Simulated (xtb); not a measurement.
C$_{7}$H$_{7}$, charge +1, singlet, at a GFN2-xTB geometry of the parent state (a state made from the parent by changing its charge); GFN2-xTB (xtb).

The xtb input:
```
$ xtb mol.xyz --gfn 2 --chrg 1 --uhf 0 --json

# file mol.xyz
14

C      2.41299101     0.07473078     0.29102240
C      0.92869919     0.00577774     0.10081863
C      0.25779979    -1.17268202    -0.09098957
C     -1.08620540    -1.30686738    -0.25613073
C     -1.85765373    -0.14513915    -0.22702782
C     -1.23616296     1.07514549    -0.03506093
C      0.13561123     1.15624710     0.12713801
H      2.66986056    -0.20663512     1.31262620
H      2.91548459    -0.61637600    -0.38223585
H      2.78120235     1.08158162     0.10908715
H     -1.55154440    -2.26988216    -0.40523349
H     -2.92868068    -0.20769459    -0.35490791
H     -1.82814787     1.97928484    -0.01252415
H      0.61135048     2.11644615     0.27456814
```

**Question.** Write the output that xtb gives for this input, abridged.

**Answer.** 
```
   ID    Z sym.   atoms
    1    6 C      1-7
    2    1 H      8-14

           -------------------------------------------------
          |                Calculation Setup                |
           -------------------------------------------------

           -------------------------------------------------
          |                 G F N 2 - x T B                 |
           -------------------------------------------------

          ...................................................
          :                      SETUP                      :
          :.................................................:
          :  # basis functions                  35          :
          :  # atomic orbitals                  35          :
          :  # shells                           21          :
          :  # electrons                        34          :
          :  max. iterations                   250          :
          :  Hamiltonian                  GFN2-xTB          :
          :  restarted?                      false          :
          :  GBSA solvation                  false          :
          :  PC potential                    false          :
          :  electronic temp.          300.0000000     K    :
          :  accuracy                    1.0000000          :
          :  -> integral cutoff          0.2500000E+02      :
          :  -> integral neglect         0.1000000E-07      :
          :  -> SCF convergence          0.1000000E-05 Eh   :
          :  -> wf. convergence          0.1000000E-03 e    :
          :  Broyden damping             0.4000000          :
          :  net charge                          1          :
          :  unpaired electrons                  0          :
          ...................................................

 iter      E             dE          RMSdq      gap      omega  full diag
   1    -18.2769916 -0.182770E+02  0.562E+00    1.97       0.0  T
   2    -18.2131066  0.638850E-01  0.363E+00    0.50       1.0  T
   3    -18.1623593  0.507473E-01  0.349E+00    2.37       1.0  T
   4    -18.3489272 -0.186568E+00  0.630E-01    1.20       1.0  T
   5    -18.3510198 -0.209268E-02  0.207E-01    1.12       1.0  T
   6    -18.3511285 -0.108650E-03  0.116E-01    1.11       1.0  T
   7    -18.3511732 -0.446857E-04  0.568E-02    1.13       1.0  T
   8    -18.3511998 -0.266541E-04  0.222E-02    1.12       1.2  T
   9    -18.3512068 -0.695331E-05  0.627E-03    1.12       4.3  T
  10    -18.3512070 -0.255143E-06  0.277E-03    1.12       9.7  T
  11    -18.3512070 -0.517905E-08  0.151E-03    1.12      17.7  T
  12    -18.3512071 -0.269916E-07  0.626E-04    1.12      42.7  T
  13    -18.3512071 -0.507079E-09  0.303E-04    1.12      88.2  T

   *** convergence criteria satisfied after 13 iterations ***

         :::::::::::::::::::::::::::::::::::::::::::::::::::::
         ::                     SUMMARY                     ::
         :::::::::::::::::::::::::::::::::::::::::::::::::::::
         :: total energy             -17.997552577174 Eh    ::
         :: gradient norm              0.104219725882 Eh/a0 ::
         :: HOMO-LUMO gap              1.115968275770 eV    ::
         ::.................................................::
         :: SCC energy               -18.351195148621 Eh    ::
         :: -> isotropic ES            0.095790812645 Eh    ::
         :: -> anisotropic ES         -0.019037641099 Eh    ::
         :: -> anisotropic XC          0.016082001185 Eh    ::
         :: -> dispersion             -0.008511954592 Eh    ::
         :: repulsion energy           0.353642571447 Eh    ::
         :: add. restraining           0.000000000000 Eh    ::
         :: total charge               1.000000000000 e     ::
         :::::::::::::::::::::::::::::::::::::::::::::::::::::

           -------------------------------------------------
          |                Property Printout                |
           -------------------------------------------------

[...]
        27                          0.0228334               0.6213
        28                          0.0513248               1.3966
       ...                                ...                  ...
        35                          0.4343094              11.8182
      -------------------------------------------------------------
                  HL-Gap            0.0410111 Eh            1.1160 eV
             Fermi-level           -0.5874089 Eh          -15.9842 eV

     #   Z          covCN         q      C6AA      α(0)
     1   6 C        3.757    -0.125    22.943     6.829
     2   6 C        2.962     0.083    26.151     8.388
     3   6 C        2.027     0.114    28.202     8.577
     4   6 C        2.915     0.013    27.729     8.635
     5   6 C        2.930     0.007    27.854     8.655
     6   6 C        2.917    -0.011    28.287     8.721
     7   6 C        2.938    -0.001    28.049     8.686
     8   1 H        0.924     0.116     1.646     2.006
     9   1 H        0.925     0.108     1.715     2.048
    10   1 H        0.925     0.101     1.777     2.084
    11   1 H        0.926     0.160     1.326     1.801
    12   1 H        0.926     0.141     1.452     1.884
    13   1 H        0.926     0.149     1.398     1.849
    14   1 H        0.925     0.144     1.432     1.871

 Mol. C6AA /au·bohr⁶  :       2025.178632
 Mol. C8AA /au·bohr⁸  :      50879.461021
 Mol. α(0) /au        :         72.036204

Wiberg/Mayer (AO) data.
largest (>0.10) Wiberg bond orders for each atom

 ---------------------------------------------------------------------------
     #   Z sym  total        # sym  WBO       # sym  WBO       # sym  WBO
 ---------------------------------------------------------------------------
     1   6 C    3.968 --     2 C    1.009    10 H    0.973     9 H    0.956
                             8 H    0.937
     2   6 C    3.968 --     3 C    1.535     7 C    1.253     1 C    1.009
                             5 C    0.119
     3   6 C    3.721 --     4 C    1.608     2 C    1.535     6 C    0.129
                             7 C    0.116     5 C    0.109
     4   6 C    3.971 --     3 C    1.608     5 C    1.293    11 H    0.904
                             7 C    0.127
     5   6 C    3.959 --     6 C    1.451     4 C    1.293    12 H    0.928
                             2 C    0.119     3 C    0.109
     6   6 C    3.985 --     7 C    1.469     5 C    1.451    13 H    0.904
                             3 C    0.129
     7   6 C    3.958 --     6 C    1.469     2 C    1.253    14 H    0.919
                             4 C    0.127     3 C    0.116
     8   1 H    0.986 --     1 C    0.937
     9   1 H    0.988 --     1 C    0.956
    10   1 H    0.990 --     1 C    0.973
    11   1 H    0.974 --     4 C    0.904
    12   1 H    0.980 --     5 C    0.928
    13   1 H    0.978 --     6 C    0.904
    14   1 H    0.979 --     7 C    0.919
 ---------------------------------------------------------------------------

Topologies differ in total number of bonds
Writing topology from bond orders to xtbtopo.mol

molecular dipole:
                 x           y           z       tot (Debye)
 q only:       -0.284       0.101       0.004
   full:       -0.226      -0.174      -0.014       0.726
molecular quadrupole (traceless):
                xx          xy          yy          xz          yz          zz
 q only:        9.730       1.715       0.823       2.764       1.381     -10.553
  q+dip:        9.912       1.731       3.879       3.214       2.027     -13.790
   full:        8.601       0.954       2.797       2.700       1.590     -11.398

           -------------------------------------------------
          | TOTAL ENERGY              -17.997552577174 Eh   |
          | GRADIENT NORM               0.104219725882 Eh/α |
          | HOMO-LUMO GAP               1.115968275770 eV   |
           -------------------------------------------------

normal termination of xtb
```
